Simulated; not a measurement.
Correlation energies from several functionals, in hartree. Species: Re63+ [Ne] 3s2; Ga+ [Ar] 3d10 4s2; Eu [Xe] 4f7 6s2; Si4+ [Ne]. All-electron calculation, non-relativistic Kohn-Sham, exchange-only B88, spin-polarised, spherical densities, point nucleus. Program: a radial shooting solver on a logarithmic mesh with Libxc functionals. Every spin shell is full or empty, so the densities are truly spherical. Functionals are evaluated on that one density, not self-consistently.

functional	Re63+	Ga+	Eu	Si4+
PW92	-1.6426	-2.7128	-6.1708	-0.87674
VWN5	-1.6471	-2.7255	-6.1969	-0.88126
PZ	-1.6497	-2.7090	-6.1640	-0.87408
Wigner	-0.66979	-1.5953	-3.2890	-0.53531
Chachiyo	-1.6351	-2.6720	-6.0874	-0.86195
PBE	-0.51101	-1.4298	-3.5196	-0.38950
PBEsol	-0.62020	-1.6398	-3.9674	-0.45956
P86	-1.0244	-1.6270	-3.9829	-0.44392
PW91	-0.65233	-1.5540	-3.7928	-0.43328
OP (B88)	-0.61252	-1.4029	-3.1532	-0.43393
TPSS	-0.51633	-1.4340	-3.5217	-0.39291
r2SCAN	-0.54173	-1.4590	-3.5832	-0.38200
B95	-0.90176	-1.7203	-4.3408	-0.46950
Tao-Mo	-0.47424	-1.3650	-3.4226	-0.35333

Time and hardware: 4 timed runs behind this needed 0.1 to 0.28 s of wall time each, on one thread (processor not recorded).
